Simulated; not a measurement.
Species: the terbium ion Tb3+. Configuration: [Xe] 4f7 5f1 (not the ground configuration).

Calculated with a radial shooting solver on a logarithmic mesh with Libxc functionals: scalar-relativistic Kohn-Sham, LDA (Slater exchange, Perdew-Wang correlation), spin-polarised, spherical densities, point nucleus; open shells are filled with parallel spins first (spin-orbit coupling, left out, can overturn this in heavy ions).

Energy parts (hartree):
| part | energy |
|---|---|
| total | -11698.8739 |
| kinetic | 12590.0704 |
| electron-nucleus | -28498.1664 |
| Hartree | 4456.0090 |
| exchange-correlation | -246.7870 |

Orbitals (lengths in bohr, moments of r in powers of bohr):
orbital  occ.  eigenvalue (hartree)      <r>
1s up       1             -1905.769  0.02152
1s down     1             -1905.769  0.02152
2s up       1             -317.3704  0.09156
2s down     1             -317.3658  0.09156
2p up       3             -282.3081  0.08092
2p down     3             -282.3049  0.08091
3s up       1             -71.79026   0.2397
3s down     1             -71.67732   0.2395
3p up       3             -60.97844   0.2384
3p down     3             -60.86638   0.2382
3d up       5             -46.84841   0.2168
3d down     5             -46.76089   0.2165
4s up       1             -15.66167   0.5404
4s down     1             -15.42174   0.5406
4p up       3             -12.08754   0.5716
4p down     3             -11.85125   0.5721
4d up       5              -7.17818   0.6182
4d down     5              -6.94797   0.6198
4f up       7              -1.81463   0.7737
4f down     0              -1.60627   0.7989
5s up       1              -3.20699    1.263
5s down     1              -3.09602    1.280
5p up       3              -2.28340    1.443
5p down     3              -2.19764    1.466
5d up       0              -1.15548    1.959
5d down     0              -1.10442    1.992
5f up       1              -0.45033    4.059
5f down     0              -0.41494    4.200
6s up       0              -0.99941    2.915
6s down     0              -0.95523    2.929
6p up       0              -0.77708    3.428
6p down     0              -0.73300    3.466
6f up       0              -0.25343    7.384
6f down     0              -0.24107    7.742

The highest occupied level is 5f up at -12.254 eV. The configuration is held as typed, so some empty levels lie below it. The density falls to 0.001 e/bohr^3 at r = 4.44 bohr. Spin moment in Bohr magnetons: 8. Summed over all electrons, <r^2> = 50.30 bohr^2, which gives a Langevin (diamagnetic) susceptibility term of -39.8 x 10^-6 cm^3/mol.

Timing: the run behind this took 0.32 s of wall time on one thread (processor not recorded).
